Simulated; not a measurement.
WO2(CH3)2 (C₂H₆O₂W). Total charge 0; singlet. Geometry PBE0-D4/def2-SVP; atoms count from 1.

| atom | x (Å) | y (Å) | z (Å) |
| --- | --- | --- | --- |
| W1 | 0.697 | 0.220 | 0.290 |
| O2 | 0.958 | 1.571 | 1.292 |
| O3 | 2.171 | -0.585 | 0.009 |
| C4 | -0.056 | 0.894 | -1.559 |
| H5 | 0.630 | 1.597 | -2.058 |
| H6 | -1.019 | 1.412 | -1.398 |
| H7 | -0.214 | 0.033 | -2.233 |
| C8 | -0.609 | -1.104 | 1.282 |
| H9 | -0.799 | -1.983 | 0.642 |
| H10 | -1.565 | -0.593 | 1.495 |
| H11 | -0.193 | -1.461 | 2.238 |

In the def2 sets W takes a core potential; there is no spin–orbit coupling.

Estimate the Mulliken populations from the PBE0/def2-TZVP orbitals of the program.


```csv
atom,charge (e),d electrons
W1,1.33,3.57
O2,-0.47,–
O3,-0.47,–
C4,-0.71,–
H5,0.18,–
H6,0.17,–
H7,0.17,–
C8,-0.71,–
H9,0.17,–
H10,0.17,–
H11,0.18,–
```
Mulliken values and Mayer orders depend strongly on the basis.

And the Mayer bond orders between bonded heavy atoms (over 0.3)?

W1–O2 2.09 (1.70 Å); W1–O3 2.09 (1.70 Å); W1–C4 0.95 (2.11 Å); W1–C8 0.95 (2.11 Å).
